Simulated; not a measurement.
Exchange energies: the exact (Fock) value of the Kohn-Sham orbitals and density-functional approximations, as 100 (|E| - |E exact|)/|E exact|, negative where the magnitude is too small. Species: Hg [Hg]; Yb+ [Xe] 4f14 6s1; Os3+ [Xe] 4f14 5d5; Si13+ 1s1; B2+ [He] 2s1. All-electron calculation, non-relativistic Kohn-Sham, exchange-only PBE, spin-polarised, spherical densities, point nucleus. Program: a radial shooting solver on a logarithmic mesh with Libxc functionals. Every spin shell is full or empty, so the densities are truly spherical. Functionals are evaluated on that one density, not self-consistently.

| functional | Hg | Yb+ | Os3+ | Si13+ | B2+ |
|---|---|---|---|---|---|
| exact (hartree) | -344.986 | -275.641 | -316.140 | -4.36861 | -3.21744 |
| LDA | -3.77 | -3.79 | -3.84 | -14.21 | -13.34 |
| PBE | -0.31 | -0.08 | -0.28 | -2.07 | -1.24 |
| WC | -0.59 | -0.39 | -0.57 | -4.02 | -3.28 |
| AM05 | -3.58 | -3.57 | -3.62 | -11.00 | -10.40 |
| SOGGA | -1.77 | -1.64 | -1.78 | -6.54 | -5.75 |
| EV93 | -0.49 | -0.19 | -0.42 | +3.73 | +4.50 |
| revTPSS | -0.88 | -0.65 | -0.84 | +0.01 | +0.26 |
| SCAN | +0.08 | +0.29 | +0.11 | +0.02 | -0.05 |
| MS2 | -0.64 | -0.40 | -0.60 | +0.02 | +0.47 |

Time and hardware: 5 timed runs behind this needed 0.05 to 0.33 s of wall time each (median 0.31 s), on one thread (processor not recorded).
